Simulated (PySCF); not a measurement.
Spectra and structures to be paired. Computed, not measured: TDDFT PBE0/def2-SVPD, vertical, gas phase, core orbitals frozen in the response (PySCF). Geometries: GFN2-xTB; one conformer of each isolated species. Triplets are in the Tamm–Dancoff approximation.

A. `CNC(=O)CCOC`
B. `CSc1ccpcn1`
C. `N#CC1(CN=C)CC1`
D. `COCC(=O)N(C)C`
E. `CSc1cncpc1`

Lowest singlet levels (six at most, fewer where fewer were computed) with oscillator strengths:

1. 4.05 eV (f 0.004); 4.08 eV (f 0.035); 4.26 eV (f 0.344); 4.26 eV (f 0.001); 5.44 eV (f 0.000); 5.52 eV (f 0.007); T1 2.80 eV
2. 5.34 eV (f 0.001); 6.42 eV (f 0.020); 6.58 eV (f 0.036); 6.60 eV (f 0.168); 6.87 eV (f 0.004); 7.30 eV (f 0.030); T1 4.79 eV
3. 5.79 eV (f 0.002); 6.55 eV (f 0.009); 6.73 eV (f 0.000); 7.10 eV (f 0.038); 7.20 eV (f 0.083); 7.31 eV (f 0.010); T1 5.29 eV
4. 3.67 eV (f 0.005); 3.82 eV (f 0.014); 4.17 eV (f 0.000); 4.64 eV (f 0.173); 5.35 eV (f 0.168); 5.41 eV (f 0.009); T1 3.04 eV
5. 4.92 eV (f 0.001); 6.83 eV (f 0.018); 7.14 eV (f 0.007); 7.28 eV (f 0.021); 7.33 eV (f 0.035); 7.38 eV (f 0.031); T1 4.08 eV

Question: Which spectrum belongs to which structure?

Answer: 1 = B, 2 = D, 3 = A, 4 = E, 5 = C.
- A: S1 at 5.79 eV, HOMO→LUMO+1 (38%), HOMO→LUMO (25%), HOMO-1→LUMO+1 (10%); Löwdin shares by element: HOMO oxygen 57% or more, carbon 17% or more, nitrogen 14%; LUMO carbon 43% or more (atoms not listed hold the other 57%); HOMO -7.10 and LUMO 0.38 eV.
- B: S1 at 4.05 eV, HOMO-1→LUMO (97%); Löwdin shares by element: HOMO sulfur 41%, phosphorus 18%, carbon 16% or more (atoms not listed hold the other 25%); LUMO carbon 45% or more, phosphorus 32% (atoms not listed hold the other 23%); HOMO -6.40 and LUMO -1.71 eV; point group Cs, 1 of its 6 listed states under f = 0.0005.
- C: S1 at 4.92 eV, HOMO→LUMO (98%); Löwdin shares by element: HOMO nitrogen 58% or more, carbon 24% or more, hydrogen 6% or more; LUMO carbon 38% or more, nitrogen 34% or more, hydrogen 15% or more; HOMO -7.58 and LUMO -0.65 eV.
- D: S1 at 5.34 eV, HOMO→LUMO (57%), HOMO-1→LUMO (31%); Löwdin shares by element: HOMO oxygen 52%, nitrogen 19%, carbon 8% or more (atoms not listed hold the other 21%); LUMO carbon 35% or more, oxygen 21% or more, nitrogen 11% (atoms not listed hold the other 33%); HOMO -7.03 and LUMO 0.24 eV.
- E: S1 at 3.67 eV, HOMO-1→LUMO (99%); Löwdin shares by element: HOMO sulfur 47%, carbon 30% or more (atoms not listed hold the other 23%); LUMO carbon 37% or more, phosphorus 34%, nitrogen 10% (atoms not listed hold the other 20%); HOMO -6.62 and LUMO -1.89 eV; point group Cs, 1 of its 6 listed states under f = 0.0005.

Time and hardware: 5 timed runs behind this (TDDFT PBE0/def2-SVPD; inputs of 14 to 19 atoms) took 51 to 92 s of wall time each (median 82 s), on one thread of various Arm Neoverse and Intel Xeon processors (where recorded). Some hosts were shared with other jobs.
